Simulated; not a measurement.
Cu2+, configuration [Ar] 3d9 (the NIST ground configuration).

Calculated with a radial shooting solver on a logarithmic mesh with Libxc functionals: non-relativistic Kohn-Sham, exchange-only LDA, spin-polarised, spherical densities, point nucleus; open shells are filled with parallel spins first.

Energy parts (hartree):
part                   energy
total             -1634.22436
kinetic            1634.22436
electron-nucleus  -3894.17886
Hartree             686.89697
exchange            -61.16682

Orbitals (lengths in bohr, moments of r in powers of bohr):
[
 {"orbital": "1s up", "occ.": "1", "eigenvalue (hartree)": "-321.6410", "<1/r>": "28.47"},
 {"orbital": "1s down", "occ.": "1", "eigenvalue (hartree)": "-321.6407", "<1/r>": "28.47"},
 {"orbital": "2s up", "occ.": "1", "eigenvalue (hartree)": "-39.03399", "<1/r>": "6.178"},
 {"orbital": "2s down", "occ.": "1", "eigenvalue (hartree)": "-39.00836", "<1/r>": "6.181"},
 {"orbital": "2p up", "occ.": "3", "eigenvalue (hartree)": "-34.36814", "<1/r>": "6.149"},
 {"orbital": "2p down", "occ.": "3", "eigenvalue (hartree)": "-34.34879", "<1/r>": "6.151"},
 {"orbital": "3s up", "occ.": "1", "eigenvalue (hartree)": "-4.95927", "<1/r>": "1.964"},
 {"orbital": "3s down", "occ.": "1", "eigenvalue (hartree)": "-4.91307", "<1/r>": "1.962"},
 {"orbital": "3p up", "occ.": "3", "eigenvalue (hartree)": "-3.50737", "<1/r>": "1.838"},
 {"orbital": "3p down", "occ.": "3", "eigenvalue (hartree)": "-3.46201", "<1/r>": "1.835"},
 {"orbital": "3d up", "occ.": "5", "eigenvalue (hartree)": "-1.06985", "<1/r>": "1.465"},
 {"orbital": "3d down", "occ.": "4", "eigenvalue (hartree)": "-1.02793", "<1/r>": "1.455"}
]

The highest occupied level is 3d down at -27.972 eV. Spin moment in Bohr magnetons: 1. The electron density at the nucleus is 1.656e+04 e/bohr^3. Virial ratio -V/T = 2.00000.

Run on one thread of a shared host, so times are rough (Intel(R) Xeon(R) Platinum 8488C): 0.12 s of CPU time, 0.12 s wall, 17 iterations on 2476 mesh points.
